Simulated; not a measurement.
Trial structure: [YF2]+, start shape: linear; pre-relaxed with PBE0-D3(BJ)/def2-TZVP with def2 ECPs. The geometry shown is the pre-relaxed one.

```xyz
3

Y      0.0000     0.0000     0.0000
F      0.0000     0.0000     1.9583
F      0.0000     0.0000    -1.9583
```
Charge +1, spin multiplicity 1.

**Question.** Where does a relaxation with frozen-core CCSD(T)/def2-TZVP with def2 ECPs, restricted take it?

**Answer.** After 3 energy evaluations the energy has fallen by 0.16 kcal/mol and the intended bonds are there, in a shape that is linear. The end point (D∞h): saddle of order 2, 133i, 133i cm⁻¹. The lowest imaginary mode moves mainly F2, F3. The symmetry of the start probably held the run here.
Displaced along the imaginary mode, the structure relaxes by a further 10.3 kcal/mol and now the bonds are those of the previous point, in a shape that is bent, 114° (now against before: F–Y 1.93 against 1.97 Å; sorted bond angles differing by up to 66°). The end point (C2v): minimum.

Final geometry:
Distances (Å): Y1–F2 1.928, Y1–F3 1.928; angles (°): F2–Y1–F3 114.5.

Frozen orbitals beyond the core potentials: 2. Bonds are judged by distance (1.2 times the sum of covalent radii, 1.32 for bridging hydrogen, 1.5 where pieces are held stiffly; atoms across a flat four-ring of two O, N, S or halogen bridges, and doubly bridged s-block atoms, are not joined).
